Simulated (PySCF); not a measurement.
Isomers of C8H8F2, one conformer each; single-point electronic energies without zero-point terms and without any empirical dispersion term.

Computed with PySCF at PBE0/pcSseg-1, non-relativistic, each on one gas-phase PBE0-D3(BJ)/def2-SVP geometry that isn't relaxed in the solvent. The solvent is an IEF-PCM continuum (cavity from Bondi-type radii × 1.2). Specific hydrogen bonds and non-electrostatic terms are outside this model.

```
                       isomer  relative energy, gas (kcal/mol)  dipole (D)
PhCF2CH3 (`CC(F)(F)c1ccccc1`)                              0.0        2.35
 PhCH2CHF2 (`FC(F)Cc1ccccc1`)                              3.4        2.01
```

Problem. How do the relative energies look in chloroform (ε = 4.711)?

Solution. 
```json
{"isomer": "PhCF2CH3 (`CC(F)(F)c1ccccc1`)", "relative energy, solvent (kcal/mol)": "0.0", "E(solvent) − E(gas) (kcal/mol)": "-3.3", "dipole in solvent (D)": "2.75"}
{"isomer": "PhCH2CHF2 (`FC(F)Cc1ccccc1`)", "relative energy, solvent (kcal/mol)": "3.1", "E(solvent) − E(gas) (kcal/mol)": "-3.6", "dipole in solvent (D)": "2.26"}
```

The order is unchanged. Conformers: `[CH3:1][C:2]([F:3])([F:4])[c:5]1[cH:6][cH:7][cH:8][cH:9][cH:10]1` with C1–C2–C5–C6 96°; `[F:1][CH:2]([F:3])[CH2:4][c:5]1[cH:6][cH:7][cH:8][cH:9][cH:10]1` with F1–C2–C4–C5 66°, C2–C4–C5–C6 106°. PhCH2CHF2 (`FC(F)Cc1ccccc1`) gains most from the continuum, while PhCF2CH3 (`CC(F)(F)c1ccccc1`) has the largest gas-phase dipole. The gains span 0.3 kcal/mol, the gas-phase energies 3.4 kcal/mol.

Run times: 4 timed runs behind this (PBE0/pcSseg-1 NMR shielding; inputs of 18 atoms) took 34 to 91 s of wall time each, on one thread (processor not recorded).
